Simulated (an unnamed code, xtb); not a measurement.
One start relaxed at several levels (xtb for GFN2-xTB, else the unnamed code in def2-TZVP; correlated levels with the program's default frozen cores; the unnamed code runs unrestricted): GeH5, start shape: square pyramidal.

```xyz
6

Ge    -0.0137    -0.0290    -0.0305
H      0.4743     1.0054     1.0582
H     -0.1967     0.8923    -1.2999
H     -1.5819     0.0220     0.1476
H     -0.0336    -1.3804     0.7861
H      1.3516    -0.5102    -0.6615
```
Charge 0, spin multiplicity 2.

The start has about C4v symmetry, which a relaxation tends to keep; saddle points are then followed down their imaginary modes, and whether a run stops on one can hang on numerical noise. Bonds are judged by distance (1.2 times the sum of covalent radii, 1.32 for bridging hydrogen, 1.5 where pieces are held stiffly; atoms across a flat four-ring of two O, N, S or halogen bridges, and doubly bridged s-block atoms, are not joined).

The multiplicity alone is fixed; the levels may sit in different spatial states.

```tsv
level	first stationary point	lowering from it (kcal/mol)	final structure	point group	Ge–H bonds (Å)	lowest mode (cm⁻¹)	rough cost (core-s, shared machine)
GFN2-xTB	first-order saddle, 416i cm⁻¹	2.2	same bonds, trigonal bipyramidal	D3h	1.498 to 1.602	474	-
HF	saddle of order 3, 757i, 757i, 450i cm⁻¹	32.8	separated GeH4 + H (closest contact H···H 5.1 Å), [GeH4].[H]	Cs	1.534	2	50
MP2	first-order saddle, 461i cm⁻¹	21.2	separated GeH4 + H (closest contact H···H 3.9 Å), [GeH4].[H]	C3v	1.525	32	200
CCSD(T)	saddle of order 3, 420i, 128i, 128i cm⁻¹	16.5	(withheld)	C3v	(withheld)	35	3000
```

### Question
Estimate the withheld CCSD(T) entries.

### Answer

- CCSD(T), final structure: separated GeH4 + H (closest contact H···H 3.8 Å), [GeH4].[H]
- CCSD(T), Ge–H bonds (Å): 1.533

GFN2-xTB: This xTB method has no spin polarisation; the multiplicity only sets the occupations.
HF: At the end point <S²> = 0.75.
HF, MP2, CCSD(T): At the end point: Which piece holds the spin is not read from the run.
HF, MP2, CCSD(T): At the end point: Distances between the pieces and their soft modes are only loosely converged.
MP2, CCSD(T): At the end point <S²> of the reference = 0.75.
